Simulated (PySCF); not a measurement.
From one molecule to another.

First species: C₄H₈S.
Numbering: `[CH2:1]=[CH:2][S:3][CH2:4][CH3:5]` (hydrogens: H6, H7 on C1; H8 on C2; H9, H10 on C4; H11, H12, H13 on C5)

Structure used (GFN2-xTB), in Å, numbered top down from 1:
```xyz
13
C4H8S angstrom
C      1.8196    0.7316    0.0669
C      1.6139   -0.3852    0.7452
S      0.2853   -1.5165    0.6255
C     -0.8452   -0.7661   -0.5965
C     -1.6717    0.3574    0.0007
H      1.1466    1.1034   -0.6851
H      2.7002    1.3229    0.2491
H      2.3142   -0.7326    1.4898
H     -0.2447   -0.4338   -1.4422
H     -1.4816   -1.5895   -0.9195
H     -2.3342    0.7747   -0.7556
H     -1.0307    1.1503    0.3799
H     -2.2761   -0.0161    0.8241
```

Second species: C₈H₁₇P.
Cartesian coordinates in Å at the GFN2-xTB level; atoms count from 1:
```xyz
26
C8H17P angstrom
C     -1.977    1.407    0.049
C     -1.721   -0.069   -0.240
C     -2.946   -0.898    0.135
P     -0.234   -0.667    0.745
C     -0.004   -2.309   -0.084
C      1.116    0.219   -0.187
C      2.543   -0.258    0.149
C      2.977    1.204    0.316
C      1.503    1.628    0.302
H     -2.859    1.751   -0.491
H     -1.131    2.017   -0.255
H     -2.146    1.559    1.113
H     -1.506   -0.197   -1.309
H     -3.828   -0.526   -0.384
H     -2.811   -1.944   -0.129
H     -3.127   -0.834    1.207
H     -0.101   -2.225   -1.166
H     -0.739   -3.016    0.296
H      0.987   -2.685    0.163
H      0.913    0.193   -1.262
H      2.583   -0.811    1.087
H      3.054   -0.829   -0.623
H      3.534    1.438    1.220
H      3.528    1.578   -0.545
H      1.117    1.840    1.298
H      1.252    2.455   -0.360
```

Levels: PBE0/pcSseg-1 for dipole moment, HOMO energy, LUMO energy and HOMO–LUMO gap; GFN2-xTB for rotational constant A and rotational constant C. Geometries: GFN2-xTB. Each species is one conformer at its optimised geometry, gas phase, non-relativistic unless stated; the electronic structure was computed with PySCF and density fitting.

The conformers computed, where there is a choice (atom-mapped SMILES and torsion angles):
- `[CH2:1]=[CH:2][S:3][CH2:4][CH3:5]`: C1–C2–S3–C4 -3°, C2–S3–C4–C5 -78°
- `[CH3:1][CH:2]([CH3:3])[P:4]([CH3:5])[CH:6]1[CH2:7][CH2:8][CH2:9]1`: C1–C2–P4–C5 -169°, C2–P4–C6–C7 -168°

Which has the higher HOMO–LUMO gap?

The second: 7.55 eV against 6.50 eV, a difference of 1.05 eV.

Which of the two has the higher rotational constant A, and by how much?

The first: 5.528 GHz against 2.307 GHz, a difference of 3.221 GHz.

Which of the two has the higher dipole moment, and by how much?

The first: 1.35 D against 1.26 D, a difference of 0.09 D.

Which has the higher HOMO energy?

The first: -6.22 eV against -6.46 eV, a difference of 0.24 eV.

Which of the two has the higher LUMO energy, and by how much?

The second: 1.09 eV against 0.28 eV, a difference of 0.81 eV.

Which has the higher rotational constant C?

The first: 2.259 GHz against 0.700 GHz, a difference of 1.559 GHz.

On the first: The dipole equals about 4.5 × 10⁻³⁰ C·m (1 D = 3.33564 × 10⁻³⁰ C·m).

On the second: In atomic units the dipole is 0.49 e·bohr (1 au = 2.5417 D).

Timing: of two timed runs behind this (PBE0/pcSseg-1 NMR shielding; inputs of 13 to 26 atoms), the shorter took 12 s of wall time and the longer 1.9 min, on one thread of Arm Neoverse N1 (where recorded). Some hosts were shared with other jobs, which can slow a run.
